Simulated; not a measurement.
Reactions of `CO[SiH2]S[SiH3]`.

Calculated with an electronic-structure code (gas phase, PBE0-D4/def2-TZVP geometries, no zero-point term in ΔE). CCSD(T)/CBS adds triple-zeta CCSD(T) − MP2 to the extrapolated MP2 energy (def2 sets, frozen cores). This one scheme is used for every species. DFT in def2-TZVPP. No spin–orbit coupling; open shells (•) take unrestricted orbitals. Elements past krypton have def2 core potentials. For Se, Sn outer-core shells are correlated without core-valence functions, which leaves a few kJ/mol of doubt a bond. Scalar relativity is left out up to krypton. One conformer a species, not always the lowest.

```
                                                                        reaction  r2SCAN-D4 (kJ/mol)  MP2/CBS(def2) (kJ/mol)  CCSD(T)/CBS(def2) (kJ/mol)
`CO[SiH2]S[SiH3]` + `[NH]1[AlH][SiH2]1` → `C[N]1[AlH][SiH2]1` + `O[SiH2]S[SiH3]`                 -22                     -26                         -22
               `CO[SiH2]S[SiH3]` + `S[SiH2]Cl` → `CO[SiH2]S[SiH2]Cl` + `[SiH3]S`                   4                       3                           4
                                  `CO[SiH2]S[SiH3]` → `[SiH3][S]`• + `CO[SiH2]`•                 383                     430                         408
                                          `CO[SiH2]S[SiH3]` → `CO[SiH]([SiH3])S`                  58                      71                          62
                            `CO[SiH2]S[SiH3]` + `BO` → `BO[SiH2]S[SiH3]` + CH₃OH                  13                      12                          11
                          `CO[SiH2]S[SiH3]` + H₂Se → `CO[SiH2][SeH]` + `[SiH3]S`                  13                      13                          12
                                      `CO[SiH2]S[SiH3]` → `CO[SiH2]S` + `[SiH2]`                 326                     330                         305
                           `CO[SiH2]S[SiH3]` + `OBS` → `CSBO` + `O[SiH2]S[SiH3]`                 -42                     -49                         -43
    `CO[SiH2]S[SiH3]` + `[NH2][AlH][SeH]` → `[SiH3][NH][AlH][SeH]` + `CO[SiH2]S`                  18                      18                          14
          `CO[SiH2]S[SiH3]` + `C[S][Sn][OH]` → `C[S][Sn][O][SiH3]` + `CO[SiH2]S`                 -35                     -36                         -39
```

Largest T1 diagnostic: 0.016, for `C[S][Sn][OH]`.

Wall times of runs on species here (3 to 13 atoms): PBE0-D4/def2-TZVPP single point (23 runs), 0.25 to 14 s each on 2 to 4 threads, plus one NVIDIA H100 GPU for 2 of the runs; r2SCAN-D4/def2-TZVPP single point (23 runs), 0.55 to 18 s each on 2 to 4 threads, plus one NVIDIA H100 GPU for 2 of the runs; CCSD(T)/def2-TZVPP single point (23 runs), 0.35 s to 7.9 min each on 2 to 4 threads, plus one NVIDIA H100 GPU for 3 of the runs; PBE0-D4/def2-TZVP vibrational analysis (18 runs), 0.9 s to 10 min each on 2 to 4 threads, plus one NVIDIA H100 GPU for one of the runs. They ran on various AMD EPYC, Arm Neoverse and Intel Xeon processors (where recorded). Some hosts and some GPUs were shared, so the times are rough. The program was a development build.
